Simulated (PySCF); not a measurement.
Someone meant to run CCSD/STO-3G (PySCF) on C4H4N (SMILES [c-]1ccc[nH]1), charge -1, singlet, at a GFN2-xTB geometry (in this run its highest filled SCF level lies above zero, so its values depend strongly on the basis, on diffuse functions most of all).

Here is a job for PySCF.
```python
from pyscf import gto, scf, cc

mol = gto.Mole()
mol.atom = '''
    H    -0.00206189    0.03049081    2.12624397
    N    -0.00126690    0.06226066    1.11454632
    C    -0.00536836    1.24878006    0.38025704
    C     0.00402321   -1.07819475    0.34249460
    C    -0.00216324    0.74976132   -0.93377641
    C     0.00353821   -0.66177312   -0.96168226
    H     0.00762357   -2.07251365    0.77880786
    H    -0.00381748    1.36563644   -1.83533637
    H     0.00694517   -1.31087927   -1.83529748
'''
mol.basis = 'sto-3g'
mol.charge = -1
mol.verbose = 4
mol.spin = 1
mol.build()

mf = scf.RHF(mol)
mf.kernel()

mycc = cc.CCSD(mf)
mycc.kernel()
print('E(CCSD) = %.10f' % mycc.e_tot)
mf.analyze()
```

Output, abridged:

```
Traceback (most recent call last):
  File "input.py", line 19, in <module>
  File "site-packages/pyscf/gto/mole.py", line 2604, in build
  File "site-packages/pyscf/gto/mole.py", line 2392, in nelec
RuntimeError: Electron number 36 and spin 1 are not consistent
Note mol.spin = 2S = Nalpha - Nbeta, not 2S+1
```

**Question.** What went wrong, and how is it mended?

**Answer.** spin was given the multiplicity 2S+1, but PySCF reads 2S. The program stops before any SCF cycle: `RuntimeError: Electron number 36 and spin 1 are not consistent`. Mend: spin=0.
```diff
 mol.charge = -1
-mol.spin = 1
 mol.build()
```
The mended run converges to -205.74062 Eh.
